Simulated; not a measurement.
Two members of one family (InH3 adduct), computed with an electronic-structure code in the gas phase; def2 core potentials for In, no spin–orbit coupling. The two geometries come from different levels. A negative affinity means that the extra electron isn't bound at that geometry and level; within about 0.2 eV of zero the sign isn't settled. Binding counts from free atoms in the multiplicity of their measured ground term, without zero-point energy. A dash marks a value that wasn't run or was left out as unsound. The structures are stationary points that may keep the symmetry of their start. Remarks come from the PBE and PBE0 runs and from stability tests at other levels; not every state was tested. A HOMO above zero means that the electron is unbound at that level and held by the basis, or that self-interaction error raises the level; the energy of removing that electron tells which. HOMO above LUMO (over both spins in singlets and doublets, within one spin in higher multiplets; at PBE or PBE0), or a gap under 0.15 eV within one spin, warns that the state may not be the lowest or that an electron is smeared out.

First: In(NH3)H3 (singlet, charge 0, PBE-D4/def2-TZVP geometry).

Cartesian coordinates in Å:
```
In -0.9188 -0.8784 -0.1749
N 0.8171 0.7823 0.1554
H 0.6814 1.5829 -0.4639
H 1.7412 0.3899 -0.0365
H 0.8154 1.1253 1.1174
H -0.2970 -2.0187 0.9926
H -0.5932 -1.1428 -1.8699
H -2.2461 0.1594 0.2799
```

| level | HOMO (eV) | LUMO (eV) | gap (eV) | vertical EA (eV) | binding per atom (eV) |
| --- | --- | --- | --- | --- | --- |
| PBE-D4/def2-TZVP | -6.12 | -1.31 | 4.82 | – | 2.64 |
| PBE-D4/def2-TZVPD | -6.15 | -1.52 | 4.63 | -0.14 | 2.64 |
| r2SCAN-D4/def2-TZVPD | -6.43 | -0.89 | 5.55 | -0.28 | 2.64 |
| PBE0-D4/def2-SVP | -7.22 | -0.17 | 7.04 | – | 2.61 |
| ωB97M-V/def2-TZVP | -9.52 | 0.66 | 10.18 | – | 2.68 |

Remarks: HOMO above zero (-1 doublet).

Second: In(CNMe)H3 (singlet, charge 0, r2SCAN-D4/def2-SVP geometry).

```xyz
10

In   -1.373    0.577   -2.176
C    -0.126    0.051   -0.195
N     0.485   -0.203    0.767
C     1.220   -0.512    1.931
H     0.529   -0.696    2.767
H     1.880    0.329    2.186
H     1.828   -1.412    1.758
H    -0.007    0.778   -3.231
H    -2.162    1.996   -1.554
H    -2.274   -0.908   -2.254
```

Estimate the same table for the second.


```tsv
level	HOMO (eV)	LUMO (eV)	gap (eV)	vertical EA (eV)	binding per atom (eV)
PBE-D4/def2-TZVP	-5.99	-1.79	4.21	–	3.45
PBE-D4/def2-TZVPD	-6.00	-1.82	4.19	-0.32	3.45
r2SCAN-D4/def2-TZVPD	-6.28	-1.58	4.70	-0.48	3.38
PBE0-D4/def2-SVP	-7.08	-0.65	6.42	–	3.40
ωB97M-V/def2-TZVP	-9.35	1.36	10.71	–	3.41
```

Remarks: HOMO above zero (-1 doublet), gap within one spin near zero at PBE or PBE0 (-1 doublet).

Time and hardware: 19 timed runs behind this (inputs of 8 to 10 atoms) took 0.6 to 36 s of wall time each (median 2.6 s), on 4 threads of Arm Neoverse V2. Of these: PBE0-D4/def2-SVP single point (2 runs, 8 to 10 atoms), 0.6 to 0.9 s each; PBE-D4/def2-TZVP single point (3 runs, 8 to 10 atoms), 0.65 to 4 s each; PBE-D4/def2-TZVP relaxation (8 atoms), 2.2 s; PBE-D4/def2-TZVPD single point (4 runs, 8 to 10 atoms), 0.85 to 14 s each; wB97M-V/def2-TZVP single point (2 runs, 8 to 10 atoms), 2.7 to 6 s each; r2SCAN-D4/def2-SVP relaxation (10 atoms), 9.5 s. Launch command: `dft run in.yaml --threads 4 --pin off --events-out ev --progress --plain --max-ram 3916MiB`. Each time covers all that its run computed. The hosts were shared, and the program was a development build.
